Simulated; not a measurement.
Results of a calculation; reference values are marked as such.
Correlation energies from several functionals, in hartree. Species: Cs+ [Xe]; Ge3+ [Ar] 3d10 4s1; Ag [Kr] 4d10 5s1; Po+ [Hg] 6p3; Xe [Xe]. Code: a radial shooting solver on a logarithmic mesh with Libxc functionals. Model: non-relativistic Kohn-Sham, PBE, spin-polarised, spherical densities, point nucleus. Every spin shell is full or empty, so the densities are truly spherical. Functionals are evaluated on that one density, not self-consistently.

functional      Cs+     Ge3+       Ag      Po+       Xe
PW92        -5.2404  -2.7115  -4.4414  -8.6982  -5.1784
VWN5        -5.2627  -2.7246  -4.4611  -8.7337  -5.2004
PZ          -5.2411  -2.7070  -4.4389  -8.7045  -5.1791
Wigner      -2.8925  -1.5365  -2.4918  -4.4286  -2.8816
Chachiyo    -5.1732  -2.6722  -4.3811  -8.6036  -5.1111
PBE         -2.9490  -1.4261  -2.4726  -5.1306  -2.9169
PBEsol      -3.3312  -1.6314  -2.8002  -5.7401  -3.2957
LYP         -2.7713  -1.4364  -2.3649  -4.5050  -2.7456
PW91        -3.1838  -1.5522  -2.6706  -5.5039  -3.1476
AM05        -4.8891  -2.5032  -4.1330  -8.2058  -4.8290
OP (B88)    -2.6951  -1.3925  -2.2945  -4.4149  -2.6664
TPSS        -2.9509  -1.4277  -2.4736  -5.1263  -2.9189
SCAN        -2.9371  -1.4309  -2.4758  -5.1588  -2.9061
B95         -3.6079  -1.7253  -2.9952  -6.3715  -3.5543
Tao-Mo      -2.8514  -1.3625  -2.3864  -5.0162  -2.8186

Timing: 5 timed runs behind this took 0.19 to 0.34 s of wall time each (median 0.24 s), on one thread (processor not recorded).
